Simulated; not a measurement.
`CCC(O)CC` + `C[Se][SiH2]O` → `CO[SiH2][Se]C` + `CCC(C)O`  (substitution at a C–C bond)

Computed with an electronic-structure code on PBE0-D4/def2-TZVP structures; ΔE is electronic, products minus reactants. CBS: MP2 limit from def2 TZ/QZ plus the TZ coupled-cluster correction, frozen cores. DFT in def2-TZVPP. For Se outer-core shells are correlated without core-valence functions, which leaves a few kJ/mol of doubt a bond. Scalar relativity is left out up to krypton. One conformer a species, not always the lowest.

```json
{"species": "`CCC(O)CC`", "PBE0-D4 energy (Eh)": "-272.77561"}
{"species": "`C[Se][SiH2]O`", "PBE0-D4 energy (Eh)": "-2807.58416"}
{"species": "`CO[SiH2][Se]C`", "PBE0-D4 energy (Eh)": "-2846.84699"}
{"species": "`CCC(C)O`", "PBE0-D4 energy (Eh)": "-233.49471"}
```

(1) Work out ΔE.

Largest T1 diagnostic among the species: 0.010.

## Answers

(1) ΔE = (-2846.84699) + (-233.49471) − (-272.77561) − (-2807.58416) = 0.01807 Eh = +0.49 eV. CCSD(T)/CBS gives +0.51 eV.

In def2-TZVPP, CCSD(T) changes the Hartree–Fock value by +0.08 eV (the triples alone add +0.00 eV) and MP2 changes it by +0.12 eV.

Wall-clock time of a run on species here: PBE0-D4/def2-TZVP vibrational analysis, 2.1 min. It ran on 4 threads of Intel Xeon 6975P-C. Shared host; development build.
